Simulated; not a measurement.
Species: Kr2+. Configuration: [Ar] 3d10 4s1 4p4 4f1 (not the ground configuration).

All-electron calculation, Dirac Kohn-Sham, revPBE, spin-unpolarised, spherical densities, point nucleus; open shells fill j = l - 1/2 first. Program: a radial shooting solver on a logarithmic mesh with Libxc functionals.

Energy parts (eV):
total: -75854.129
kinetic: 77900.496
electron-nucleus: -182119.135
Hartree: 30965.497
exchange-correlation: -2600.986

Orbitals (lengths in bohr, moments of r in powers of bohr; r(90%) holds 90 % of the orbital's charge):
orbital  occ.  eigenvalue (eV)  r(90%)       <r^4>     <r^2>   <1/r>  small-component weight
1s1/2       2        -14191.47  0.0742  0.00001385  0.002318   36.77                1.71e-02
2s1/2       2        -1900.268   0.284    0.002720   0.03964   8.230                3.39e-03
2p1/2       2        -1720.561   0.257    0.001862   0.03039   8.197                3.39e-03
2p3/2       4        -1666.726   0.263    0.002023   0.03182   7.912                3.30e-03
3s1/2       2        -300.1072   0.787      0.1643    0.3225   2.716                8.31e-04
3p1/2       2        -236.6348   0.812      0.1853    0.3321   2.601                7.79e-04
3p3/2       4        -228.7046   0.827      0.1997    0.3449   2.533                7.57e-04
3d3/2       4        -118.1522   0.900      0.2913    0.3725   2.289                6.40e-04
3d5/2       6        -116.8417   0.906      0.2991    0.3776   2.272                6.33e-04
4s1/2       1         -54.1145    2.13       8.846     2.420  0.9139                1.53e-04
4p1/2       2         -38.9052    2.42       14.74     3.073  0.8039                1.23e-04
4p3/2       2         -38.0096    2.46       15.68     3.172  0.7889                1.20e-04
4d3/2       0         -17.2409    3.64       74.88     6.584  0.5482                6.41e-05
4d5/2       0         -17.1586    3.66       76.21     6.643  0.5457                6.37e-05
5s1/2       0         -15.7639    5.17       303.3     14.47  0.3658                3.58e-05
5p1/2       0         -12.2124    6.08       583.3     20.20  0.3055                2.60e-05
5p3/2       0         -12.0636    6.15       610.3     20.69  0.3010                2.54e-05
4f5/2       1          -6.3162    8.08        1767     33.84  0.2130                9.88e-06
4f7/2       0          -6.3160    8.08        1767     33.85  0.2130                9.88e-06

The highest occupied level is 4f5/2 at -6.316 eV. The configuration is held as typed, so some empty levels lie below it. Summed over all electrons, <r^2> = 55.47 bohr^2, which gives a Langevin (diamagnetic) susceptibility term of -43.9 x 10^-6 cm^3/mol.

The calculation behind this took 0.15 s (wall time) on one thread (processor not recorded).
